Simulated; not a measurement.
Results at the PBE0-D4/def2-TZVP geometry: HOMO–LUMO gap (ωB97M-V/def2-TZVPP) 9.14 eV; size of the dipole moment (B3LYP/def2-TZVPP) 3.13 D; HOMO energy (ωB97M-V/def2-TZVPP) -8.89 eV.

(1) Which molecule gave them?
A. `CC=C([SiH3])[SiH3]`
B. `[CH3][In]([F])[TeH]`
C. `Br[SiH2]C1=CN1`
D. `N=[C]1[AlH][CH]1F`

Results:

(1) B. The others give `CC=C([SiH3])[SiH3]`: 11.05, 1.66, -9.83; `N=[C]1[AlH][CH]1F`: 8.17, 3.01, -8.64; `Br[SiH2]C1=CN1`: 9.35, 2.01, -8.72.

B3LYP here is the variant with VWN-RPA as its local correlation; programs differ in this.

Wall times of runs on species here: PBE0-D4/def2-TZVP vibrational analysis (3 runs), 1.9 to 2.7 min each. They ran on 2 to 4 threads of Arm Neoverse V1 or Intel Xeon Platinum 8375C (where recorded). Some shared hosts; development build.
